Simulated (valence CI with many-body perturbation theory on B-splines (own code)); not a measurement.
## A CI+MBPT run for No31+

Calculated by valence CI with perturbative core correlation (CI+MBPT): three valence electrons over a frozen Dirac-Fock core [Xe] 4f14, a basis of 9 s, 9 p, 10 d, 8 f, 5 g, 3 h, 1 i functions for each j, with the one-electron correlation potential Σ1 (screened to all orders), the two-electron term Σ2, the three-electron term Σ3, Breit, model QED; selected single and double excitations, second order for the rest (own B-spline code, finite nucleus).

Command, and the settings that its task file holds:

```sh
python run_cv.py task.json out
```

```
atom No  Z=102  mass_number=259  rms_radius_fm=5.8989
core [Xe] 4f14
valence 5d3
avg = 1
basis = L
breit = 1
cap = 40000
capref = 1200
cscale = 1
de = 0.0
dress = 0
eps = 2e-08
h = 0.27
hh = 1
l2 = 3
lcore = 6
maxit = 60
n2 = 5
natural = 1
nlev = 60
nno = [6, 6, 7, 6, 4, 3, 1]
nroot = 26
nsp = [3, 3, 3, 2, 1, 0, 0]
pt2 = 1
qed = 1
rpa = 1
s1 = 1
s2 = 1
s3 = 1
screen = 1
tol = 2e-05
```

(1) Roughly how long does this run take on one core of Intel(R) Xeon(R) Platinum 8488C (Sapphire Rapids), and how much memory?

Log. The first blocks belong to the next ion, which gives the ionisation energy. Fields: 2J, parity (1 odd), roots, reference size, generating configurations, candidates as configurations/state functions, variational space P, stored matrix elements, Davidson steps; e2 is the range of second-order energies in hartree. The first line gives the box (bohr), its intervals, the orbitals and the steps of their self-consistent field. Window is the range of levels sought, series limit the energy at which the first omitted orbital would enter, core excitation an estimate of the first excitation out of the core, left out the lowest levels not solved, and shifts from estimates the range by which levels moved from their first estimate, all in cm⁻¹.

```
rmax 5.9 intervals 59 orbitals 81 references ['5d3', '5d2 5f', '5d2 6s', '5d2 6p', '5d 5f2'] scf 3 t 1.9
2J=4 par=0 roots 2 ref 43 generators 2 cand 1141/1141 P 742/742 nnz 0 it 0
2J=4 par=0 roots 2 ref 43 generators 6 cand 442/442 P 940/940 nnz 0 it 0
   second order: generators 9 cand 244/244 e2 -0.00000 -0.00000
2J=0 par=0 roots 2 ref 16 generators 3 cand 345/345 P 318/318 nnz 0 it 0
2J=0 par=0 roots 2 ref 16 generators 4 cand 43/43 P 335/335 nnz 0 it 0
   second order: generators 9 cand 26/26 e2 -0.00000 -0.00000
reference levels 674, estimated 19, window 577691 1/cm; series limit 4434134, core excitation 1056130
2J=3 par=0 roots 5 ref 71 generators 7 cand 5053/12836 P 1787/4800 nnz 6.1e+06 it 4
2J=3 par=0 roots 5 ref 71 generators 11 cand 5469/13820 P 2371/6304 nnz 9.6e+06 it 4
   second order: generators 18 cand 6268/15921 e2 -0.00002 -0.00001
2J=5 par=0 roots 5 ref 85 generators 4 cand 3998/12168 P 1820/5783 nnz 8.9e+06 it 4
2J=5 par=0 roots 5 ref 85 generators 8 cand 4489/13870 P 2459/7709 nnz 1.4e+07 it 4
   second order: generators 16 cand 6745/21271 e2 -0.00002 -0.00001
2J=7 par=0 roots 3 ref 80 generators 2 cand 2394/7097 P 1674/5420 nnz 7.9e+06 it 4
2J=7 par=0 roots 3 ref 80 generators 7 cand 6102/20735 P 2278/7385 nnz 1.4e+07 it 5
   second order: generators 11 cand 6980/24148 e2 -0.00002 -0.00001
2J=9 par=0 roots 3 ref 68 generators 3 cand 2081/6092 P 1600/5026 nnz 7e+06 it 4
2J=9 par=0 roots 3 ref 68 generators 8 cand 4342/14139 P 2094/6638 nnz 1.2e+07 it 4
   second order: generators 13 cand 6833/23556 e2 -0.00002 -0.00001
2J=1 par=0 roots 2 ref 40 generators 2 cand 1604/2541 P 1446/2383 nnz 0 it 4
2J=1 par=0 roots 2 ref 40 generators 6 cand 3712/6088 P 1968/3273 nnz 2.7e+06 it 4
   second order: generators 12 cand 6119/9766 e2 -0.00001 -0.00001
2J=11 par=0 roots 1 ref 44 generators 1 cand 1797/4900 P 1151/3332 nnz 3.5e+06 it 4
2J=11 par=0 roots 1 ref 44 generators 4 cand 5608/17986 P 1561/4541 nnz 5.9e+06 it 4
   second order: generators 7 cand 6590/21371 e2 -0.00002 -0.00002
left out: unestimated 1476247, estimated none, shifts from estimates -15 to 6
operators 7.6
```

The Davidson iterations converged.

The last digits are not significant, and no measured levels were compared; by estimate large intervals hold to a few tenths of a per cent, small ones and those within an open d or f shell to about a per cent. Only levels of the ground parity were solved; by the run's estimate the other parity begins above the list, which can be wrong where configurations are misplaced.

* Valence energy: -111.3513 hartree
* Ionisation energy: 971.61 eV (NIST: 969 ± 4 eV (theoretical))
* Reference configurations for the orbitals: 5d3, 5d2 5f, 5d2 6s, 5d2 6p, 5d 5f2
* Radial orbitals: 81
* Box radius: 5.889 bohr
* Largest variational space: 7709
* Lowest levels: (5d3/2^3) J=3/2 0.000, (5d3/2^2 5d5/2) J=5/2 [a] 19.730, (5d3/2^2 5d5/2) J=3/2 21.209, (5d3/2^2 5d5/2) J=7/2 22.619, (5d3/2^2 5d5/2) J=9/2 22.666, (5d3/2^2 5d5/2) J=1/2 22.690, (5d3/2^2 5d5/2) J=5/2 [b] 28.862, (5d3/2 5d5/2^2) J=7/2 [a] 41.921, (5d3/2 5d5/2^2) J=9/2 43.332, (5d3/2 5d5/2^2) J=3/2 [a] 44.388, (5d3/2 5d5/2^2) J=1/2 45.177, (5d3/2 5d5/2^2) J=5/2 [a] 45.393, (5d3/2 5d5/2^2) J=11/2 45.922, (5d3/2 5d5/2^2) J=5/2 [b] 47.943 eV

Levels are named by their leading jj configuration (3d3/2^4 stands for four electrons in 3d with j = 3/2), which in mixed levels can hold well under half, so a name can repeat and another be missing. Letters in brackets count levels of one name in rising energy.

Answers

(1) 76 s on 1 thread of Intel(R) Xeon(R) Platinum 8488C (Sapphire Rapids) (shared host), peak memory 0.75 GiB.
